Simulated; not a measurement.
A set of 12 reactions (substitution), with CCSD(T)/CBS values in kJ/mol:

```csv
reaction,ΔE
`C[Si](C)(Cl)Cl` + `[SeH][InH2]` → `C[Se][InH2]` + `C[SiH](Cl)Cl`,67.2
`CC(C)C(C)O` + `OCF` → `COCF` + `CCC(C)O`,46.2
`ClCCI` + `CCO` → `CCOCCCl` + HI,36.6
`C[B](C)[GeH3]` + `O[CH2][GaH2]` → `CO[CH2][GaH2]` + `C[BH][GeH3]`,88.4
`N=C(Cl)CO` + HBr → `N=C(Br)CO` + HCl,-4.7
`N=C([SiH3])S[SiH3]` + `O[SiH3]` → `N=C([SiH3])O[SiH3]` + `[SiH3]S`,-14.8
`CBCN` + H₂Te → `NC[TeH]` + `BC`,38.8
`BCB(C)C` + `[OH][Mo]([OH])([F])([F])([F])[Cl]` → `C[O][Mo]([OH])([F])([F])([F])[Cl]` + `BCBC`,54.1
`C=C(F)S` + HI → `C=C(S)I` + H–F,-40.7
`CC(F)OC=N` + HCl → `N=CCl` + `CC(O)F`,28.6
`C[SiH](F)CF` + `C[Si](O)(O)F` → `CO[Si](C)(O)F` + `FC[SiH2]F`,112.2
`B/C=C/C` + `O[SiH3]` → `B/C=C/O[SiH3]` + CH₄,12.4
```

Gas-phase electronic energies from the program, PBE0-D4/def2-TZVP geometries. CBS: MP2 limit from def2 TZ/QZ plus the TZ coupled-cluster correction, frozen cores. This one scheme is used for every species. Double bonds are as drawn, so ΔE can hold a change between cis and trans. DFT in def2-TZVPP. def2 core potentials past Kr. For Br, Ga, Ge, I, In, Mo, Se, Te outer-core shells are correlated without core-valence functions, which leaves a few kJ/mol of doubt a bond. Scalar relativity is left out up to krypton. One conformer a species, not always the lowest.

(1) Give the mean, mean absolute and largest difference (level minus CCSD(T)/CBS, kJ/mol) for: PBE-D4, r2SCAN-D4, ωB97X-V, ωB97M-V, B2PLYP, PBE, r2SCAN, PBE0, HF/def2-TZVPP, MP2/def2-TZVPP, CCSD(T)/def2-TZVPP, MP2/def2-QZVPP, MP2/CBS(def2), CCSD/CBS(def2). (An estimate is asked.)

The largest T1 diagnostic in the set is 0.025, for `[OH][Mo]([OH])([F])([F])([F])[Cl]` (customary mark 0.02).

CCSD(T)/CBS is a level of theory with its own doubt, and the functionals carry their triple-zeta basis error, so these figures describe this set and don't rank the functionals.

Answers

(1) The program gave:
```json
{"level": "PBE-D4", "mean": "-0.2", "mean absolute": "5.6", "largest": "18.1"}
{"level": "r2SCAN-D4", "mean": "1.6", "mean absolute": "6.8", "largest": "25.9"}
{"level": "ωB97X-V", "mean": "-0.4", "mean absolute": "8.6", "largest": "28.3"}
{"level": "ωB97M-V", "mean": "1.7", "mean absolute": "7.1", "largest": "24.8"}
{"level": "B2PLYP", "mean": "-2.0", "mean absolute": "5.8", "largest": "18.5"}
{"level": "PBE", "mean": "-0.4", "mean absolute": "7.2", "largest": "25.1"}
{"level": "r2SCAN", "mean": "1.5", "mean absolute": "7.0", "largest": "27.3"}
{"level": "PBE0", "mean": "1.2", "mean absolute": "6.6", "largest": "24.7"}
{"level": "HF/def2-TZVPP", "mean": "-3.1", "mean absolute": "13.9", "largest": "44.1"}
{"level": "MP2/def2-TZVPP", "mean": "-0.9", "mean absolute": "3.1", "largest": "-10.1"}
{"level": "CCSD(T)/def2-TZVPP", "mean": "-1.0", "mean absolute": "3.9", "largest": "10.1"}
{"level": "MP2/def2-QZVPP", "mean": "-0.4", "mean absolute": "4.5", "largest": "-16.2"}
{"level": "MP2/CBS(def2)", "mean": "0.1", "mean absolute": "5.9", "largest": "-20.1"}
{"level": "CCSD/CBS(def2)", "mean": "0.4", "mean absolute": "2.0", "largest": "5.7"}
```

Wall-clock times of runs on species here (2 to 18 atoms): PBE-D4/def2-TZVPP single point (45 runs), 0.2 to 16 s each on 2 to 4 threads, plus one NVIDIA H100 GPU for 5 of the runs; r2SCAN-D4/def2-TZVPP single point (45 runs), 0.5 to 18 s each on 2 to 4 threads, plus one NVIDIA H100 GPU for 5 of the runs; CCSD(T)/def2-QZVPP single point (10 runs), 0.75 to 20 s each on 2 threads, plus one NVIDIA H100 GPU for 4 of the runs; wB97M-V/def2-TZVPP single point (45 runs), 0.55 to 40 s each on 2 to 4 threads, plus one NVIDIA H100 GPU for 5 of the runs; PBE0-D4/def2-TZVP relaxation (45 runs), 0.65 s to 6.5 min each on 2 to 4 threads, plus one NVIDIA H100 GPU for 7 of the runs; PBE0-D4/def2-TZVP vibrational analysis (35 runs), 1.2 s to 7.5 min each on 2 to 4 threads, plus one NVIDIA H100 GPU for 3 of the runs. They ran on various AMD EPYC, Arm Neoverse and Intel Xeon processors (where recorded). Some hosts and some GPUs were shared, and the program was a development build.
